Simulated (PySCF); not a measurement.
This PySCF input asks for the NMR shieldings of SMILES Bn1cccc1C#C, C6H6BN; the geometry comes from GFN2-xTB.

```python
import basis_set_exchange as bse
import numpy as np
from pyscf import gto, dft
from pyscf.prop import nmr

atoms = """
B    -1.672878   -0.424957    1.005407
N    -0.515474   -0.542275    0.211184
C    -0.043910   -1.696497   -0.380783
C     1.093778   -1.432601   -1.073638
C     1.366469   -0.048574   -0.920965
C     0.374287    0.473459   -0.135452
C     0.217674    1.801062    0.290271
C     0.120076    2.949086    0.632198
H    -1.958617    0.619838    1.442478
H    -2.310987   -1.385371    1.199359
H    -0.572127   -2.621236   -0.255115
H     1.682470   -2.132756   -1.633455
H     2.192257    0.492116   -1.340506
H     0.026302    3.948232    0.936852
"""
names = dict.fromkeys(["B", "N", "C", "H"], "pcSseg-1")
basis = {el: gto.basis.parse(bse.get_basis(n, elements=[el], fmt="nwchem")) for el, n in names.items()}
mol = gto.M(atom=atoms, basis=basis, charge=0, verbose=0)
mf = dft.RKS(mol, xc="PBE0")
mf.grids.level = 2
mf.grids.alignment = dft.numint.BLKSIZE   # the property module wants whole blocks of grid points
mf.conv_tol = 1e-9
mf.kernel()

calc = nmr.RKS(mf)   # GIAO
C = mf.mo_coeff
Co = C[:, mf.mo_occ > 0]
resp = mf.gen_response(singlet=True, hermi=2)
def vind(x):   # induced exchange potential for any number of trial vectors
    d = np.einsum("pi,xij,qj->xpq", C, 2 * x.reshape(-1, C.shape[1], Co.shape[1]), Co, optimize=True)
    return np.einsum("xpq,pi,qj->xij", resp(d - d.transpose(0, 2, 1)), C, Co, optimize=True).ravel()
mo1, _ = nmr.rhf.solve_mo1(calc, with_cphf=vind)
sigma = calc.kernel(mo1)
for i, s in enumerate(sigma):   # ppm
    w = np.linalg.eigvalsh((s + s.T) / 2)
    print("%2d %-2s iso %8.1f  s11 %8.1f  s22 %8.1f  s33 %8.1f" % (i, mol.atom_pure_symbol(i), w.mean(), *w))
```

Task: What does it print?

Result: 
```
 0 B  iso     54.1  s11      0.9  s22     42.1  s33    119.3
 1 N  iso     32.4  s11    -89.3  s22     -9.1  s33    195.8
 2 C  iso     50.0  s11    -32.5  s22     60.9  s33    121.8
 3 C  iso     64.6  s11    -21.4  s22     55.5  s33    159.9
 4 C  iso     53.4  s11    -39.0  s22     48.8  s33    150.3
 5 C  iso     59.7  s11    -16.7  s22     72.3  s33    123.6
 6 C  iso    106.2  s11      9.5  s22     11.7  s33    297.6
 7 C  iso     95.0  s11     23.7  s22     58.4  s33    202.7
 8 H  iso     25.6  s11     23.3  s22     24.3  s33     29.2
 9 H  iso     26.0  s11     24.8  s22     25.5  s33     27.8
10 H  iso     24.7  s11     21.6  s22     25.8  s33     26.5
11 H  iso     25.0  s11     23.0  s22     25.9  s33     26.2
12 H  iso     24.5  s11     22.3  s22     23.8  s33     27.4
13 H  iso     28.7  s11     24.4  s22     25.3  s33     36.2
```

These numbers come from an equivalent density-fitted implementation of the same equations, which agrees with the script to about 0.01 ppm for H and up to a few tenths of a ppm for heavy atoms, so last digits may differ.

Size and cost of the density-fitted run: 166 basis functions, 26 s wall time on 1 thread of an Arm Neoverse V2, shared host; peak memory 0.74 GiB.
